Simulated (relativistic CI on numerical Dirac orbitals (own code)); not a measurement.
**Fl58+: computed level list**

Computed by Dirac-Coulomb-Breit CI, KLI orbitals optimised for each configuration, model QED (radiative potential, 1s self-energy scaled to tabulated hydrogen-like ionisation energies up to Z = 110 and extrapolated), unscaled Slater integrals (own radial code, finite nucleus).

CI space (outside the closed core [Ar] 3d10): 4s²4p⁶4d¹⁰4f¹⁰, 4s²4p⁶4d⁹4f¹¹, 4s²4p⁶4d⁸4f¹², 4s²4p⁶4d¹⁰4f⁹5s, 4s²4p⁵4d¹⁰4f¹¹, 4s²4p⁶4d¹⁰4f⁸5s², 4s²4p⁶4d¹⁰4f⁹5p, 4s²4p⁶4d¹⁰4f⁸5s5p, 4s²4p⁶4d⁹4f¹⁰5s, 4s²4p⁴4d¹⁰4f¹², 4s4p⁶4d¹⁰4f¹¹, 4s²4p⁵4d⁹4f¹², 4p⁶4d¹⁰4f¹², 4s4p⁶4d⁹4f¹², 4p⁶4d¹⁰4f¹¹5s, 4p⁶4d¹⁰4f¹¹5p, 4p⁶4d¹⁰4f¹⁰5s². Levels of other configurations are missing.

The lowest level is 4s²4p⁶4d¹⁰4f¹⁰ ⁵I8, with 47 % of that term; Hund's rules for 4s²4p⁶4d¹⁰4f¹⁰ give ⁵I with J = 8, in agreement.

| No. | Configuration | Term | J | E (cm⁻¹) | % | Next component (%) | Landé g |
| --- | --- | --- | --- | --- | --- | --- | --- |
| 1 | 4s²4p⁶4d¹⁰4f¹⁰ | ⁵I | 8 | 0 | 47 | 40 ³K | 1.156 |
| 2 | 4s²4p⁶4d¹⁰4f¹⁰ | ³G | 5 | 68903 | 47 | 16 ³H | 1.154 |
| 3 | 4s²4p⁶4d¹⁰4f¹⁰ | ³D | 2 | 78306 | 29 | 23 ³P | 1.157 |
| 4 | 4s²4p⁶4d¹⁰4f¹⁰ | ³H | 6 | 121367 | 48 | 24 ⁵G | 1.154 |
| 5 | 4s²4p⁶4d¹⁰4f¹⁰ | ³F | 4 | 137489 | 49 | 15 ³G | 1.169 |
| 6 | 4s²4p⁶4d¹⁰4f¹⁰ | ³F | 4 | 144631 | 38 | 25 ¹G | 1.128 |
| 7 | 4s²4p⁶4d¹⁰4f¹⁰ | ¹D | 2 | 204331 | 28 | 24 ³P | 1.146 |
| 8 | 4s²4p⁶4d¹⁰4f¹⁰ | ³P | 0 | 313087 | 55 | 27 ¹S |  |
| 9 | 4s²4p⁶4d¹⁰4f¹⁰ | ⁵I | 7 | 336267 | 70 | 26 ³K | 1.118 |
| 10 | 4s²4p⁶4d¹⁰4f¹⁰ | ⁵I | 8 | 370508 | 41 | 24 ¹L | 1.092 |
| 11 | 4s²4p⁶4d¹⁰4f¹⁰ | ⁵F | 5 | 402247 | 37 | 24 ³H | 1.135 |
| 12 | 4s²4p⁶4d¹⁰4f¹⁰ | ³G | 4 | 403922 | 39 | 26 ⁵F | 1.057 |
| 13 | 4s²4p⁶4d¹⁰4f¹⁰ | ⁵G | 6 | 410966 | 36 | 36 ³H | 1.185 |
| 14 | 4s²4p⁶4d¹⁰4f¹⁰ | ³L | 9 | 414971 | 78 | 22 ³M | 1.079 |
| 15 | 4s²4p⁶4d¹⁰4f¹⁰ | ⁵F | 3 | 417406 | 38 | 32 ³D | 1.212 |
| 16 | 4s²4p⁶4d¹⁰4f¹⁰ | ³D | 1 | 417484 | 54 | 24 ⁵F | 0.595 |
| 17 | 4s²4p⁶4d¹⁰4f¹⁰ | ⁵S | 2 | 419874 | 36 | 29 ³F | 1.347 |
| 18 | 4s²4p⁶4d¹⁰4f¹⁰ | ³I | 7 | 443424 | 52 | 17 ¹K | 1.058 |
| 19 | 4s²4p⁶4d¹⁰4f¹⁰ | ⁵G | 5 | 444504 | 47 | 21 ⁵F | 1.221 |
| 20 | 4s²4p⁶4d¹⁰4f¹⁰ | ³M | 10 | 449422 | 80 | 20 ¹N | 1.069 |
| 21 | 4s²4p⁶4d¹⁰4f¹⁰ | ⁵D | 4 | 457980 | 29 | 24 ¹G | 1.123 |
| 22 | 4s²4p⁶4d¹⁰4f¹⁰ | ³F | 3 | 459013 | 45 | 26 ⁵G | 1.022 |
| 23 | 4s²4p⁶4d¹⁰4f¹⁰ | ¹I | 6 | 475975 | 34 | 30 ³H | 1.027 |
| 24 | 4s²4p⁶4d¹⁰4f¹⁰ | ³G | 5 | 482245 | 32 | 26 ³H | 1.032 |
| 25 | 4s²4p⁶4d¹⁰4f¹⁰ | ³H | 6 | 494517 | 27 | 23 ³I | 1.067 |
| 26 | 4s²4p⁶4d¹⁰4f¹⁰ | ³H | 4 | 494795 | 34 | 30 ¹G | 1.015 |
| 27 | 4s²4p⁶4d¹⁰4f¹⁰ | ⁵D | 3 | 494940 | 41 | 36 ³F | 1.259 |
| 28 | 4s²4p⁶4d¹⁰4f¹⁰ | ¹D | 2 | 496219 | 36 | 20 ³F | 1.024 |
| 29 | 4s²4p⁶4d¹⁰4f¹⁰ | ³K | 8 | 510248 | 42 | 40 ¹L | 1.041 |
| 30 | 4s²4p⁶4d¹⁰4f¹⁰ | ³I | 7 | 532587 | 35 | 33 ³K | 1.047 |
| 31 | 4s²4p⁶4d¹⁰4f¹⁰ | ⁵D | 1 | 546943 | 44 | 41 ³P | 1.337 |
| 32 | 4s²4p⁶4d¹⁰4f¹⁰ | ¹G | 4 | 546945 | 31 | 29 ³H | 0.995 |
| 33 | 4s²4p⁶4d¹⁰4f¹⁰ | ³F | 2 | 547037 | 53 | 18 ³P | 0.919 |
| 34 | 4s²4p⁶4d¹⁰4f¹⁰ | ³G | 3 | 553937 | 37 | 28 ¹F | 0.948 |
| 35 | 4s²4p⁶4d¹⁰4f¹⁰ | ³H | 5 | 566732 | 43 | 30 ³G | 1.042 |
| 36 | 4s²4p⁶4d¹⁰4f¹⁰ | ³G | 4 | 641981 | 45 | 20 ³F | 1.047 |
| 37 | 4s²4p⁶4d¹⁰4f¹⁰ | ¹I | 6 | 651069 | 40 | 37 ³I | 1.016 |
| 38 | 4s²4p⁶4d¹⁰4f¹⁰ | ³F | 3 | 659123 | 53 | 21 ³G | 1.048 |
| 39 | 4s²4p⁶4d¹⁰4f¹⁰ | ³P | 0 | 666698 | 91 | 9 ¹S |  |
| 40 | 4s²4p⁶4d¹⁰4f¹⁰ | ³D | 2 | 681759 | 42 | 24 ³F | 1.087 |
| 41 | 4s²4p⁶4d¹⁰4f¹⁰ | ³P | 1 | 689333 | 56 | 34 ³D | 1.112 |
| 42 | 4s²4p⁶4d¹⁰4f¹⁰ | ³H | 5 | 691934 | 50 | 42 ¹H | 1.013 |
| 43 | 4s²4p⁶4d¹⁰4f¹⁰ | ⁵I | 6 | 699529 | 65 | 21 ³H | 1.073 |
| 44 | 4s²4p⁶4d¹⁰4f¹⁰ | ⁵I | 5 | 740855 | 35 | 25 ³G | 1.099 |
| 45 | 4s²4p⁶4d¹⁰4f¹⁰ | ³K | 7 | 746731 | 27 | 25 ³I | 1.040 |

Energies count from the lowest computed level.

The mean weight of the leading LS term, summed over parents, in these 45 levels is 45 %, and that of the leading jj configuration (from the same eigenvectors) 97 %, so jj coupling describes them better and the LS labels are nominal.

At this charge energies of transitions that change n are usually good to better than 1 %, and those within a shell (Δn = 0) to a few per cent.

LS names give the leading component of a level, which can be under half, so a name can repeat, a term be missing and a line seem to break the LS rules.

Cost: the run behind this took 11 s on one thread (processor not recorded).
